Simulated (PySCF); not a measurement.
Someone meant to run DF-M062X/def2-SVP (PySCF) on C₄HCoO₄, singlet, at a GFN2-xTB geometry (such geometries of metal compounds can be far from the true shape).

Here is a job for PySCF.
```python
from pyscf import gto, scf, dft

mol = gto.M(
    atom='''
Co    0.16866841   -0.21594632    0.06853971
O     2.11576714    0.29848456   -2.06833429
C     1.35421924    0.10880843   -1.24378571
O     0.72658796    0.75338840    2.78353125
C     0.50304980    0.38753436    1.72901993
O    -1.56131369    1.99895132   -0.63445186
C    -0.88158165    1.12868977   -0.35823750
O    -1.88689263   -2.27515241   -0.32693741
C    -1.09826619   -1.46809481   -0.17680757
H     1.02823552   -1.31645086    0.41783143
''',
    basis='def2-svp',
    verbose=4,
)

mf = dft.RKS(mol)
mf.xc = 'm062x'
mf = mf.density_fit(auxbasis='def2-universal-jkfit')
mf.kernel
print('E =', mf.e_tot)
```

The log (banner, timings and long lists left out):

```
PySCF version 2.14.0

[INPUT] verbose = 4
[INPUT] num. atoms = 10
[INPUT] num. electrons = 84
[INPUT] charge = 0
[INPUT] spin (= nelec alpha-beta = 2S) = 0
[INPUT] symmetry False subgroup None
[INPUT] Mole.unit = angstrom
[INPUT] Symbol           X                Y                Z      unit          X                Y                Z       unit  Magmom
[INPUT]  1 Co     0.168668410000  -0.215946320000   0.068539710000 AA    0.318737100766  -0.408079402408   0.129521280557 Bohr   0.0
[INPUT]  2 O      2.115767140000   0.298484560000  -2.068334290000 AA    3.998220437954   0.564054070811  -3.908585342147 Bohr   0.0
[INPUT]  3 C      1.354219240000   0.108808430000  -1.243785710000 AA    2.559103476217   0.205618132744  -2.350414349548 Bohr   0.0
[INPUT]  4 O      0.726587960000   0.753388400000   2.783531250000 AA    1.373052249806   1.423697741424   5.260111721668 Bohr   0.0
[INPUT]  5 C      0.503049800000   0.387534360000   1.729019930000 AA    0.950626349017   0.732333804259   3.267374131615 Bohr   0.0
[INPUT]  6 O     -1.561313690000   1.998951320000  -0.634451860000 AA   -2.950455268634   3.777470531138  -1.198940254621 Bohr   0.0
[INPUT]  7 C     -0.881581650000   1.128689770000  -0.358237500000 AA   -1.665947874942   2.132914544898  -0.676970762549 Bohr   0.0
[INPUT]  8 O     -1.886892630000  -2.275152410000  -0.326937410000 AA   -3.565710297160  -4.299414946544  -0.617822164775 Bohr   0.0
[INPUT]  9 C     -1.098266190000  -1.468094810000  -0.176807570000 AA   -2.075422310970  -2.774297115795  -0.334117884050 Bohr   0.0
[INPUT] 10 H      1.028235520000  -1.316450860000   0.417831430000 AA    1.943083524350  -2.487731581848   0.789586968935 Bohr   0.0

nuclear repulsion = 621.464696780973
number of shells = 62
number of NR pGTOs = 272
number of NR cGTOs = 148
basis = def2-svp
ecp = {}
E = 0
```

Question: Diagnose this run.

Answer: mf.kernel was named but not called. No SCF is run; the script ends without an error and prints an energy of 0. Mend: mf.kernel().
```diff
 mf = mf.density_fit(auxbasis='def2-universal-jkfit')
-mf.kernel
-print('E =', mf.e_tot)
+mf.kernel()
+mf.analyze()
```
The mended run converges to -1835.89517 Eh.
